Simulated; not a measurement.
Initial-state core-level shifts of the einsteinium ion Es+ when its valence configuration changes from [Rn] 5f11 7s1. Calculated with a radial shooting solver on a logarithmic mesh with Libxc functionals: Dirac Kohn-Sham, BLYP, spin-unpolarised, spherical densities, finite nucleus; open shells are shared between the two j in proportion to 2j + 1; Fermi nuclear charge, rms radius 5.85 fm (estimated from 0.836 A^(1/3) + 0.57 fm). Shifts are changes of the shell-averaged eigenvalues in eV (positive: less bound); the change of the density at the nucleus, which sets a Mossbauer isomer shift, is in e/bohr^3, on a base of 1.121e+07.

valence,4s,5d,6s,6p,density at nucleus
5f11 6d1,+0.794,+0.836,+0.918,+0.858,-296
5f11 7s0.5 7p0.5,-0.811,-0.817,-0.836,-0.821,-139
5f10 7s1 7p1,-8.505,-8.164,-6.781,-5.799,+261
5f10.5 7s1.5,-3.323,-3.173,-2.527,-2.077,+268
5f9 7s2 7p1,-16.275,-15.394,-12.235,-10.190,+958
5f9 7s1 7p2,-17.792,-16.906,-13.735,-11.637,+574
5f12,+5.621,+5.446,+4.477,+3.728,-421
5f11.5 7s0.5,+3.009,+2.902,+2.362,+1.959,-230
5f11 7p1,-1.600,-1.612,-1.648,-1.616,-288

Timing: 10 timed runs behind this took 0.18 to 0.21 s of wall time each (median 0.2 s), on one thread (processor not recorded).
